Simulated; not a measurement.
Results of a calculation; reference values are marked as such.
Mean orbital radii <r> (bohr) of the einsteinium ion Es2+, [Rn] 5f11, at several levels of relativity; Dirac values are averaged over j with weights 2j + 1. Spin-unpolarised spherical Kohn-Sham, BLYP, point nucleus unless stated (finite: rms radius 5.8505 fm), a radial shooting solver on a logarithmic mesh with Libxc functionals. A level marked "c x" has the speed of light scaled by that factor and shares open shells by 2j + 1; other Dirac levels either fill j = l - 1/2 first or share by 2j + 1.

shell,non-rel.,"Dirac, 2j+1 shares","Dirac, low j first","Dirac, c x 1.25","change of magnitude, last against first (%)"
4s,0.3322,0.2835,0.2835,0.3029,-8.82
4p,0.3303,0.3065,0.3065,0.3156,-4.46
4d,0.3239,0.3199,0.3199,0.3211,-0.85
4f,0.3056,0.3106,0.3107,0.3085,+0.94
5s,0.6723,0.5778,0.5778,0.6151,-8.51
5p,0.6965,0.6504,0.6505,0.6678,-4.12
5d,0.7613,0.7596,0.7598,0.7594,-0.26
6s,1.539,1.278,1.279,1.381,-10.22
6p,1.741,1.612,1.613,1.662,-4.51
5f,1.051,1.154,1.156,1.109,+5.48
6d (empty),2.610,2.706,2.709,2.676,+2.54
7s (empty),3.793,3.268,3.270,3.491,-7.97

Timing: 4 timed runs behind this took 0.22 to 0.35 s of wall time each, on one thread of Intel Xeon Platinum 8259CL. The hosts were shared with other jobs.
